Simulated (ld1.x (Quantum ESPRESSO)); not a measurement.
# Configuration tests for plutonium (Pu) (TM)

```json
{"Element": "plutonium (Pu)", "Generator": "ld1.x (Quantum ESPRESSO) 7.5", "Type": "norm-conserving Troullier–Martins (Kleinman–Bylander form)", "Functional": "PBE", "Relativity": "fully relativistic", "Frozen core": "[Xe] 4f14 5d10 6s2", "Valence charge": "14", "Reference configuration": "5f6 6p6 6d0 7s0.5 7p0 (charge +1.5)", "Partial waves": "7s (bound): rc 3.35 bohr; 6p (bound): rc 2.80 bohr; 5f (bound): rc 1.65 bohr; 6d (bound, empty): rc 3.55 bohr", "Local potential": "the d channel", "Core correction": "a·sin(br)/r model core inside 0.95 bohr"}
```

Open shells are filled in proportion to 2j + 1 (rel_dist='average').

Energies are relative to the spin-unpolarised reference configuration 5f6 6p6 6d0 7s0.5 7p0; without spin polarisation the order of configurations can differ from experiment. Not all tests gave a result: 1 of 7 tests not solved or not reliable. Left out of the table: 5f5 6p6 6d1 7s1 7p0 (solver errors, printed error -1087 eV). The d channel is local and has no spin–orbit splitting in the pseudo-atom.

| valence configuration | charge | ΔE all-electron (eV) | error AE − PS (meV) |
| --- | --- | --- | --- |
| 5f6 6p6 6d0 7s2 7p0 | 0 | -11.503 | -31 |
| 5f6 6p6 6d0 7s1 7p0 | +1 | -5.155 | -3.4 |
| 5f6 6p6 6d0 7s0 7p0 | +2 | 6.576 | -2.9 |
| 5f6 6p6 6d0 7s0 7p2 | 0 | -5.394 | +125 |
| 5f6 6p6 6d1 7s1 7p0 | 0 | -8.960 | -34 |

**Question.** What are ΔE and the potential's error for 5f6 6p6 6d0.5 7s1.5 7p0?

**Answer.** ΔE = -10.237 eV all-electron; the error (AE − PS) is -32 meV.

Levels in the configuration 5f6 6p6 6d1 7s1 7p0:

| level | all-electron (eV) | pseudo (eV) |
| --- | --- | --- |
| 5f j=5/2 | -2.033 | -2.029 |
| 5f j=7/2 | -1.028 | -1.023 |
| 6p j=1/2 | -29.436 | -29.435 |
| 6p j=3/2 | -19.607 | -19.591 |
| 6d j=3/2 | -1.370 | -1.119 |
| 6d j=5/2 | -1.000 | -1.119 |
| 7s j=1/2 | -3.712 | -3.686 |

Note: ghost state, extra bound levels that the all-electron valence spectrum of the same l lacks: s at -17.7 eV. A true bound ghost makes a file unfit for plane-wave use.

Run time: the run behind this took 5.5 s of wall time on one thread (processor not recorded).
